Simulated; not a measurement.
Cu V, configuration [Ar] 3d7 (the NIST ground configuration). All-electron calculation, scalar-relativistic Kohn-Sham, BLYP, spin-unpolarised, spherical densities, point nucleus. Program: a radial shooting solver on a logarithmic mesh with Libxc functionals.

Local quantities along the radius. ELF = 1/(1 + alpha^2) is the electron localisation function; alpha = (tau - tau_W)/tau_unif compares the Pauli kinetic energy density with that of the uniform gas; 4 pi r^2 rho is in e/bohr; s = |grad rho|/(2 (3 pi^2)^(1/3) rho^(4/3)) is the reduced gradient. tau is taken from the large components.

| r (bohr) | ELF | alpha | 4 pi r^2 rho | s |
|---|---|---|---|---|
| 0.003336 | 1.000 | 0.01827 | 2.157 | 0.4655 |
| 0.004343 | 1.000 | 0.01946 | 3.409 | 0.4554 |
| 0.005656 | 1.000 | 0.02134 | 5.292 | 0.4521 |
| 0.007364 | 0.999 | 0.02427 | 8.029 | 0.4555 |
| 0.009589 | 0.999 | 0.02887 | 11.82 | 0.4661 |
| 0.01249 | 0.999 | 0.03637 | 16.76 | 0.4849 |
| 0.01626 | 0.998 | 0.04924 | 22.59 | 0.5139 |
| 0.021 | 0.995 | 0.07209 | 28.40 | 0.5543 |
| 0.02735 | 0.986 | 0.1194 | 33.24 | 0.6117 |
| 0.03561 | 0.952 | 0.2252 | 35.33 | 0.6848 |
| 0.04637 | 0.814 | 0.4779 | 33.86 | 0.7565 |
| 0.06038 | 0.492 | 1.017 | 30.18 | 0.7557 |
| 0.07862 | 0.290 | 1.565 | 28.09 | 0.5717 |
| 0.1024 | 0.385 | 1.264 | 31.07 | 0.3367 |
| 0.1333 | 0.665 | 0.7097 | 37.56 | 0.3066 |
| 0.1736 | 0.807 | 0.4890 | 40.10 | 0.4315 |
| 0.2242 | 0.747 | 0.5825 | 33.45 | 0.6186 |
| 0.292 | 0.360 | 1.335 | 22.19 | 0.7312 |
| 0.3802 | 0.210 | 1.939 | 17.43 | 0.3877 |
| 0.495 | 0.551 | 0.9028 | 20.53 | 0.2231 |
| 0.6446 | 0.769 | 0.5486 | 21.53 | 0.3892 |
| 0.8394 | 0.742 | 0.5890 | 15.48 | 0.6415 |
| 1.093 | 0.528 | 0.9463 | 7.478 | 1.022 |
| 1.423 | 0.194 | 2.035 | 2.481 | 1.695 |
| 1.853 | 0.034 | 5.296 | 0.5693 | 3.071 |
| 2.394 | 0.004 | 16.02 | 0.09013 | 6.399 |
| 3.117 | 0.000 | 73.08 | 0.007047 | 17.85 |
| 4.059 | 0.000 | 628.0 | 0.0002115 | 68.99 |

On this mesh the ELF has minima near r = 0.079, 0.38 bohr, which separate the shells, and maxima near 0.17 (0.81), 0.73 (0.78).

The run behind this needed 0.1 s of wall time on one thread of Intel Xeon Platinum 8488C. The host was shared, so the time is rough.
